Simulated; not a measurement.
Input (CCSD(T)/aug-cc-pVDZ):

Input:
```yaml
crystal:
  periodic: [false, false, false]
  atoms:
    - {symbol: C, position_ang: [-1.75773085, -0.10134345, 0.05558461]}
    - {symbol: C, position_ang: [-0.74252211, -1.22251470, 0.05791304]}
    - {symbol: C, position_ang: [0.56677545, -0.84964834, 0.00782957]}
    - {symbol: C, position_ang: [1.06008694, 0.49517278, -0.04619186]}
    - {symbol: N, position_ang: [1.44093606, 1.59274886, -0.08962976]}
    - {symbol: H, position_ang: [-1.37583168, 0.93737169, 0.01383326]}
    - {symbol: H, position_ang: [-2.44356205, -0.23660060, -0.79067201]}
    - {symbol: H, position_ang: [-2.39151303, -0.18586039, 0.94776521]}
    - {symbol: H, position_ang: [1.36469773, -1.59415053, 0.00566966]}
basis:
  gaussian:
    orbitals: aug-cc-pVDZ
total_charge: -1
magnetization: {spin_polarized: false}
correlation: {method: ccsd_t, electrons: outside_noble_gas}
output: {forces: true}
```

End of the output:

```
densities: 2.59 GiB planned
second order -19.47228802 eV of doubles, -0.00000000 eV of singles
coupled cluster: 1.36 GiB planned
cycle   1  -19.57413452 eV  change   -1.0e-1 eV  update   1.3e-1
cycle   2  -20.19992904 eV  change   -6.3e-1 eV  update   4.0e-2
cycle   3  -20.36325614 eV  change   -1.6e-1 eV  update   2.4e-2
cycle   4  -20.35837028 eV  change    4.9e-3 eV  update   9.0e-3
cycle   5  -20.35687824 eV  change    1.5e-3 eV  update   5.5e-3
cycle   6  -20.35780725 eV  change   -9.3e-4 eV  update   2.2e-3
cycle   7  -20.35689113 eV  change    9.2e-4 eV  update   1.2e-3
cycle   8  -20.35660001 eV  change    2.9e-4 eV  update   4.9e-4
cycle   9  -20.35677053 eV  change   -1.7e-4 eV  update   2.3e-4
cycle  10  -20.35671541 eV  change    5.5e-5 eV  update   1.0e-4
cycle  11  -20.35668740 eV  change    2.8e-5 eV  update   4.7e-5
cycle  12  -20.35673859 eV  change   -5.1e-5 eV  update   1.8e-5
cycle  13  -20.35674755 eV  change   -9.0e-6 eV  update   7.3e-6
cycle  14  -20.35675866 eV  change   -1.1e-5 eV  update   3.4e-6
perturbative correction -0.95870410 eV, -0.0352317257 hartree
the calculation of the forces begins
Total energy: -5686.81759971 eV, -208.9866921261 hartree
Atom 0 at    -1.757731    -0.101343     0.055585 Å, force    -0.145560     0.120062     0.000854 eV/Å
Atom 1 at    -0.742522    -1.222515     0.057913 Å, force    -0.778146    -0.806741     0.046844 eV/Å
Atom 2 at     0.566775    -0.849648     0.007830 Å, force     0.587129    -0.495374    -0.003120 eV/Å
Atom 3 at     1.060087     0.495173    -0.046192 Å, force    -0.644102    -1.676406     0.068214 eV/Å
Atom 4 at     1.440936     1.592749    -0.089630 Å, force     0.994624     2.811078    -0.111827 eV/Å
Atom 5 at    -1.375832     0.937372     0.013833 Å, force     0.212426     0.405599    -0.018198 eV/Å
Atom 6 at    -2.443562    -0.236601    -0.790672 Å, force    -0.267420    -0.043534    -0.354685 eV/Å
Atom 7 at    -2.391513    -0.185860     0.947765 Å, force    -0.245664    -0.022325     0.371969 eV/Å
Atom 8 at     1.364698    -1.594151     0.005670 Å, force     0.286714    -0.292358    -0.000051 eV/Å
Dipole moment:     0.022626     0.315032    -0.009872 e Å
```
